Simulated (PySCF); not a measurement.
Molecule: SMILES [Br][Ga]([Br])[Br], Br3Ga.

Numbering as in the mapped SMILES `[Br:1][Ga:2]([Br:3])[Br:4]`.

Geometry PBE0-D3(BJ)/def2-SVP throughout; GIAO in PySCF 2.14.0 with density-fitted response routines, gas phase, one conformer, non-relativistic; equivalent atoms averaged; functional PBE0.

Question: How do the absolute shieldings σ depend on the basis set? (ppm; last column core-seconds on shared hosts with different chips, so compare them loosely)

Answer: 
| basis set | functions | Br1/Br3/Br4 | Ga2 | core-s |
| --- | --- | --- | --- | --- |
| STO-3G | 72 | 2742.8 | -2237.3 | 7.3 |
| pcSseg-0 | 100 | 2269.7 | 1482.4 | 10 |
| 6-31G | 108 | 2364.6 | 1679.2 | 13 |
| cc-pVDZ | 108 | 2379.5 | 1542.9 | 15 |
| 6-31G* | 128 | 2406.9 | 1541.4 | 17 |
| def2-SVP | 128 | 2367.0 | 1461.2 | 15 |
| aug-cc-pVDZ | 144 | 2392.4 | 1550.4 | 25 |
| pcSseg-1 | 164 | 2328.7 | 1296.3 | 20 |
| cc-pVTZ | 172 | 2361.5 | 1424.6 | 41 |
| def2-TZVP | 192 | 2349.4 | 1363.2 | 32 |
| pcSseg-2 | 252 | 2336.6 | 1317.0 | 27 |

Question: Which nucleus moves most, in ppm?

Answer: Ga2 (Ga bonded to 3 Br): from -2237.3 ppm with STO-3G to 1679.2 ppm with 6-31G. The smallest spread is 473.2 ppm, at Br1/Br3/Br4.

Question: Taking the largest basis, pcSseg-2 (252 functions), as the yardstick, rank the others by their worst heavy-atom deviation.

Answer: pcSseg-1 20.6 ppm (164 functions), def2-TZVP 46.3 ppm (192 functions), cc-pVTZ 107.6 ppm (172 functions), def2-SVP 144.2 ppm (128 functions), pcSseg-0 165.4 ppm (100 functions), 6-31G* 224.4 ppm (128 functions), cc-pVDZ 226.0 ppm (108 functions), aug-cc-pVDZ 233.5 ppm (144 functions), 6-31G 362.2 ppm (108 functions), STO-3G 3554.3 ppm (72 functions).

Relativistic effects, spin–orbit coupling among them, are left out; they matter for Br, Ga and for the light atoms bonded to it.

A small basis that lands close on one nucleus may do so by chance; judge by the trend and by all nuclei.

Hardware for the timed runs behind this: one thread of AMD EPYC 9R14 (where recorded). Some machines were shared with other jobs.
